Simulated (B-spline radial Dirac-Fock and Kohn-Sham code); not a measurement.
**Og: L2-M23M23 lines in intermediate coupling**

System: atomic oganesson in the configuration [Rn] 5f14 6d10 7s2 7p6 (predicted ground configuration).

Input of the calculation (task.json; shells as n, l, electrons):

```json
{"items": [{
  "Z": 118,
  "q": 0,
  "cfg": [[1, 0, 2], [2, 0, 2], [2, 1, 6], [3, 0, 2], [3, 1, 6], [3, 2, 10], [4, 0, 2], [4, 1, 6], [4, 2, 10], [4, 3, 14], [5, 0, 2], [5, 1, 6], [5, 2, 10], [5, 3, 14], [6, 0, 2], [6, 1, 6], [6, 2, 10], [7, 0, 2], [7, 1, 6]],
  "A": 295,
  "rrms": 6.1352,
  "do": ["binding", "quiet", "double"]
}]}
```

Launch: `python xray_run.py task.json out`

Model: multi-electron Dirac-Fock with separately optimised hole states, Breit and Lamb-shift corrections added in first order. Program: an atomic code on a B-spline grid. The two-hole levels come from diagonalising the Coulomb interaction among the jj configurations; intensities are independent-particle Coulomb rates. Kinetic energies are from the vacuum level. No correlation.

| kinetic energy (eV) | J | leading jj holes (weight) | leading LS term (weight) | intensity (%) |
| --- | --- | --- | --- | --- |
| 20821.1 | 0 | M2M2 (1.00) | ³P0 (0.66) | 39.1 |
| 24437.2 | 2 | M2M3 (1.00) | ¹D2 (0.67) | 41.3 |
| 24451.9 | 1 | M2M3 (1.00) | ³P1 (1.00) | 19.2 |
| 28006.7 | 0 | M3M3 (1.00) | ¹S0 (0.66) | 0.1 |
| 28040.0 | 2 | M3M3 (1.00) | ³P2 (0.67) | 0.3 |

The strongest line, by its leading LS label ¹D2, lies at 24437.2 eV. The mean weight of the leading component is 1.00 in jj and 0.73 in LS coupling, so jj labels describe these levels better.
